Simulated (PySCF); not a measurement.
C2H9BFN, neutral, multiplicity 1. Atoms are numbered in the order given.

```xyz
14

B     -0.5463    -0.6235    -0.9041
H      0.4238    -1.3282    -1.2198
H     -1.5733    -1.2395    -0.5859
F     -0.7811     0.4611    -1.7659
C      1.1028     0.9664     0.3210
N     -0.0675     0.0865     0.5288
C      0.1436    -0.9189     1.5879
H      1.3607     1.5275     1.2422
H      1.9579     0.3348     0.0142
H      0.8650     1.6586    -0.5063
H     -0.8700     0.6790     0.7932
H      0.4301    -0.4434     2.5475
H      0.9466    -1.6056     1.2604
H     -0.7850    -1.5051     1.7130
```

Geometry optimised at PBE-D3(BJ)/def2-SVP. The structure was generated by enumeration; whether it is a known compound was not checked.

Computed with PBE/def2-TZVP (PySCF).

Isolated molecule, no solvent.

Computed frontier levels, gap, dipole moment and polarisability:
The highest occupied level is -5.93 eV and the lowest empty level is -0.38 eV. The orbital gap is 5.55 eV and the dipole moment is 5.39 D. The quadrupole, principal values (traceless, Buckingham form, about the centre of nuclear charge) is -4.98, 1.37, 3.62 D·Å and the mean static polarisability is 53.5 bohr³ (7.93 Å³). The polarisability, principal values comes out as 48.7, 54.8, 57.1 bohr³.
